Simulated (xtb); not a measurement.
xtb input (GFN-FF):

```bash
xtb mol.xyz --gfnff --opt tight --chrg 0 --uhf 0
```
mol.xyz:
```
5

Si    -0.02740809    -0.66666565     0.01708470
F     -0.01880875    -1.56987466     1.31196114
F     -0.11279251    -1.63115199    -1.22992817
Br    -1.79487643     0.62128075     0.05138651
Br     1.83967999     0.46850665    -0.07931458
```

Output:

```
           -------------------------------------------------
          |                Calculation Setup                |
           -------------------------------------------------

          ==================== Thresholds ====================
          CN  :   150.00000
          rep :   500.00000
          disp:  2500.00000
          HB1 :   250.00000
          HB2 :   450.00000

          Pauling EN used:
          Z : 9  EN :  3.98
          Z :14  EN :  1.90
          Z :35  EN :  2.96
          electric field strengths (au): 0.000

           -------------------------------------------------
          |           Force Field Initialization            |
           -------------------------------------------------

          distances ...
          ----------------------------------------
          generating topology and atomic info file ...
          pair mat ...
          computing topology distances matrix with Floyd-Warshall algo ...
          making topology EEQ charges ...
          #fragments for EEQ constrain: 1
          ----------------------------------------
          generating topology and atomic info file ...
          pair mat ...
          computing topology distances matrix with Floyd-Warshall algo ...
          making topology EEQ charges ...
          #fragments for EEQ constrain: 1
          rings ...
          # BATM   0
          # H in HB   0

  atom   neighbors  erfCN metchar sp-hybrid imet pi  qest     coordinates
    1  Si      4    3.49   0.00         3    0    0   0.467   -0.051794   -1.259815    0.032285
    2  F       1    0.98   0.00         0    0    0  -0.266   -0.035543   -2.966633    2.479247
    3  F       1    0.98   0.00         0    0    0  -0.266   -0.213147   -3.082431   -2.324227
    4  Br      1    0.99   0.00         0    0    0   0.032   -3.391825    1.174050    0.097106
    5  Br      1    0.99   0.00         0    0    0   0.032    3.476491    0.885349   -0.149883

          #atoms :   5
          #bonds :   4
          #angl  :   6
          #tors  :   0
          #nmol  :   1
          #optfrag :   1
           -------------------------------------------------
          |                   G F N - F F                   |
          |          A general generic force-field          |
          |                  Version 1.0.3                  |
           -------------------------------------------------
          Number of HB bonds (bound hydrogen)     0
          Number of HB bonds (unbound hydrogen)   0
          Number of XB bonds                      0

[...]
------------------------------------------------------------------------
 total energy gain   :        -0.0015547 Eh       -0.9756 kcal/mol
 total RMSD          :         0.1141921 a0        0.0604 Å
 total power (kW/mol):        -0.5831372 (step)-6120.6985 (real)
------------------------------------------------------------------------

 ANCopt (total)                0 d,  0 h,  0 min,  0.001 sec
 optimizer setup                ...        0 min,  0.000 sec (  7.090%)
 model hessian                  ...        0 min,  0.000 sec ( 11.643%)
 ANC generation                 ...        0 min,  0.000 sec ( 12.563%)
 coordinate transformation      ...        0 min,  0.000 sec (  2.157%)
 single point calculation       ...        0 min,  0.000 sec ( 15.885%)
 optimization log               ...        0 min,  0.000 sec ( 12.815%)
 hessian update                 ...        0 min,  0.000 sec (  1.266%)
 rational function              ...        0 min,  0.000 sec ( 16.916%)

================
 final structure:
================
5
 xtb: 6.7.1
Si          -0.02648991365338       -0.64433214555350        0.01651235320468
F           -0.01768109115416       -1.55442442371677        1.32525963351079
F           -0.11267690403253       -1.61636160622859       -1.24400163823201
Br          -1.88396661140221        0.59869305952639        0.05522504908275
Br           1.92660873024228        0.43852021597247       -0.08180579756621

 Bond Distances (Angstroems)
 ---------------------------
Si1-F2=1.5941        Si1-F3=1.5941        Si1-Br4=2.2354       Si1-Br5=2.2354       F2-Si1=1.5941        F3-Si1=1.5941
Br4-Si1=2.2354       Br5-Si1=2.2354
 Si F  Rav=1.5941 sigma=0.0000  Rmin=1.5941  Rmax=1.5941     2
 Br Si Rav=2.2354 sigma=0.0000  Rmin=2.2354  Rmax=2.2354     2

 selected bond angles (degree)
 --------------------
F3-Si1-F2=107.54               Br4-Si1-F2=107.93              Br4-Si1-F3=107.93              Br5-Si1-F2=107.93
Br5-Si1-F3=107.93              Br5-Si1-Br4=117.22

 selected dihedral angles (degree)
 ---------------------------------

           -------------------------------------------------
          |                Final Singlepoint                |
           -------------------------------------------------
         :::::::::::::::::::::::::::::::::::::::::::::::::::::
         ::                     SUMMARY                     ::
         :::::::::::::::::::::::::::::::::::::::::::::::::::::
         :: total energy              -0.326089292865 Eh    ::
         :: gradient norm              0.000128113621 Eh/a0 ::
         ::.................................................::
         :: bond energy               -0.309346339962 Eh    ::
         :: angle energy               0.004645457574 Eh    ::
         :: torsion energy             0.000000000000 Eh    ::
         :: repulsion energy           0.037072853536 Eh    ::
         :: electrostat energy        -0.055546508823 Eh    ::
         :: dispersion energy         -0.002914755189 Eh    ::
         :: HB energy                  0.000000000000 Eh    ::
         :: XB energy                  0.000000000000 Eh    ::
         :: bonded atm energy          0.000000000000 Eh    ::
         :: external energy            0.000000000000 Eh    ::
         :: add. restraining           0.000000000000 Eh    ::
         :: total charge               0.000000000000 e     ::
         :::::::::::::::::::::::::::::::::::::::::::::::::::::

           -------------------------------------------------
          |                Property Printout                |
           -------------------------------------------------

molecular dipole:
                 x           y           z       tot (Debye)
 q only:        0.048       1.168      -0.030       2.971
           -------------------------------------------------
          |                Geometry Summary                 |
           -------------------------------------------------

      molecular mass/u    :      225.8893606
   center of mass at/Å    :        0.0008264       0.0201016      -0.0005151
  moments of inertia/u·Å² :        0.2132328E+03   0.6447216E+03   0.7322997E+03
rotational constants/cm⁻¹ :        0.7905740E-01   0.2614715E-01   0.2302013E-01

 * 4 selected distances

     #   Z          #   Z                                           value/Å
     1  14 Si       2   9 F                                       1.5941033
     1  14 Si       3   9 F                                       1.5941033 (min)
     1  14 Si       4  35 Br                                      2.2353592 (max)
     1  14 Si       5  35 Br                                      2.2353592

 * 2 distinct bonds (by element types)

   Z      Z             #   av. dist./Å        max./Å        min./Å
   9 F   14 Si          2     1.5941033     1.5941033     1.5941033
  14 Si  35 Br          2     2.2353592     2.2353592     2.2353592

optimized geometry written to: xtbopt.xyz

           -------------------------------------------------
          | TOTAL ENERGY               -0.326089292865 Eh   |
          | GRADIENT NORM               0.000128113621 Eh/α |
           -------------------------------------------------
########################################################################
[WARNING] Runtime exception occurred
-1- gfnff_setup: Could not read topology file.
########################################################################

------------------------------------------------------------------------
Note: The following floating-point exceptions are signalling: IEEE_UNDERFLOW_FLAG IEEE_DENORMAL
normal termination of xtb
------------------------------------------------------------------------
 total:
 SCF:
 ANC optimizer:
```
